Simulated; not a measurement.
Input:

Input:
```yaml
crystal:
  periodic: [false, false, false]
  atoms:
    - {symbol: Cu, position_ang: [-0.00000000, -0.00000000, -0.44364752]}
    - {symbol: F, position_ang: [0.00000000, 0.00000000, 1.42953089]}
basis:
  gaussian:
    orbitals: def2-TZVPD
hamiltonian:
  xc: {name: wB97X}
total_charge: -1
magnetization: {spin_polarized: true, initial_magnetization: 1}
```

Question: Which total energy does the run end on?

Answer: -1740.46581 Eh (wB97X/def2-TZVPD). The basis has 88 functions.
